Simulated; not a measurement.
Two structures of CH6BNS, closed shell, reached by relaxing down either side of one saddle point (PBE0-D4/def2-TZVP). Energies are electronic, without zero-point energy. Basis: def2-TZVPP and def2-QZVPP; cores frozen in the correlated methods. Extrapolation: Hartree–Fock as exp(−7.88 √X), correlation as X^−2.97. First:

```
atom    x (Å)    y (Å)    z (Å)
  B1   0.6081  -0.7376  -0.2029
  S2   1.9497  -1.1296  -1.3681
  N3  -0.0237   0.4977  -0.2645
  C4  -1.0974   0.9410   0.5928
  H5   0.2604   1.1768  -0.9538
  H6   0.2689  -1.5395   0.6151
  H7   2.1908  -2.3621  -0.9025
  H8  -0.8176   1.8334   1.1614
  H9  -2.0017   1.1712   0.0207
 H10  -1.3373   0.1488   1.3017
```

Second:

B1  (-0.616, -1.596, 0.736)
S2  (1.958, -0.076, -1.937)
N3  (-0.759, -0.378, 0.595)
C4  (-0.959, 1.006, 0.470)
H5  (1.028, -0.501, -1.061)
H6  (-0.471, -2.752, 0.860)
H7  (2.862, 0.119, -0.966)
H8  (-0.262, 1.440, -0.255)
H9  (-1.976, 1.226, 0.131)
H10  (-0.805, 1.512, 1.428)
(Å)

Q: Which bonds change from the first to the second?

A: CH₆BNS ([CH3][NH][BH][SH]) → CH₄BN ([BH][N][CH3]) + H₂S; bonds formed: S2–H5; bonds broken: B1–S2, N3–H5.

Q: Give the saddle point's structure and its height above each. (Judge from chemistry; the value comes from the calculation.)

A: Computed: 65.54 kcal/mol above the first and 22.07 kcal/mol above the second (CCSD(T) at an estimated basis limit (MP2 extrapolated from triple and quadruple zeta, plus CCSD(T) − MP2 in triple zeta)).
B1  (0.146, -0.982, -0.062)
S2  (1.533, -1.155, -1.548)
N3  (-0.143, 0.315, -0.129)
C4  (-1.101, 1.011, 0.684)
H5  (1.136, 0.188, -1.359)
H6  (-0.129, -1.989, 0.514)
H7  (2.651, -1.061, -0.804)
H8  (-0.611, 1.815, 1.243)
H9  (-1.860, 1.488, 0.054)
H10  (-1.621, 0.369, 1.408)
(Å)

The T1 diagnostic stays at or below 0.015.

Labels in which every atom is bracketed show which atoms are joined, not bond orders.

For scale, one of the runs: CCSD(T)/def2-TZVPP, 219 basis functions, launched by `dft run in.yaml --threads 4 --pin off --events-out ev --progress --plain --max-ram 9574MiB`. Time: 62 s of wall clock on 4 CPU threads of an Arm Neoverse V1; the host was shared. Peak host memory: 3.3 GiB.
